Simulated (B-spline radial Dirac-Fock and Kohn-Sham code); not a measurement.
## Scattering functions of Pu⁷³⁺

System: the Pu⁷³⁺ ion in the configuration 1s2 2s2 2p6 3s2 3p6 3d3.

Model: Dirac-Fock orbitals of the configuration average with a finite nucleus. Program: a B-spline atomic structure program. f₀ is the Fourier transform of the spherical electron density, S the Waller-Hartree incoherent function, and s = sin θ/λ.

```
s (Å⁻¹)      f₀       S
      0  21.000   0.000
   0.05  20.995   0.005
    0.1  20.981   0.019
   0.15  20.958   0.042
    0.2  20.925   0.075
   0.25  20.882   0.117
    0.3  20.831   0.169
   0.35  20.770   0.229
    0.4  20.701   0.298
   0.45  20.622   0.375
    0.5  20.535   0.461
    0.6  20.336   0.657
    0.7  20.104   0.883
    0.8  19.841   1.137
    0.9  19.549   1.417
      1  19.230   1.719
    1.1  18.888   2.040
    1.2  18.523   2.379
    1.4  17.738   3.094
    1.6  16.895   3.844
    1.8  16.017   4.608
      2  15.121   5.370
    2.5  12.925   7.190
      3  10.955   8.807
    3.5   9.326  10.192
      4   8.063  11.359
      5   6.432  13.167
      6   5.504  14.500
```

f₀ starts at the number of electrons, 21, and has fallen to half at s ≈ 3.14 Å⁻¹. The sum of ⟨r²⟩ over the electrons is 0.2564 bohr².

Values without a named source are computed, but for edge energies of neutral atoms, which are taken from tables.
